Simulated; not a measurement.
Q: The meitnerium ion Mt4+, [Rn] 5f14 6d5. Calculated with a radial shooting solver on a logarithmic mesh with Libxc functionals: non-relativistic Kohn-Sham, exchange-only PBE, spin-polarised, spherical densities, point nucleus. Every spin shell is full or empty, so the densities are truly spherical. Functionals are evaluated on that one density, not self-consistently. Rank these orbital-free kinetic functionals by their error against the exact value of the orbitals, and give that value: Thomas-Fermi, von Weizsacker, TF + vW, TF + vW/9, TF + vW/5, APBEK, revAPBEK, Perdew 92, Thakkar, Pearson, LKT, PG1, DePristo-Kress, Ernzerhof.

A: Exact: 38379.2 hartree. From best to worst, with 100 (|E| - |E exact|)/|E exact| (equal figures are ties): APBEK +0.06, revAPBEK +0.17, DePristo-Kress -0.20, Ernzerhof -0.44, Perdew 92 -0.62, TF + vW/9 -0.62, Pearson -0.74, Thakkar -0.85, TF + vW/5 +2.21, Thomas-Fermi -4.17, PG1 +11.02, LKT +14.18, TF + vW +27.73, von Weizsacker -68.11.

Run time: the run behind this took 0.32 s on one thread (processor not recorded).
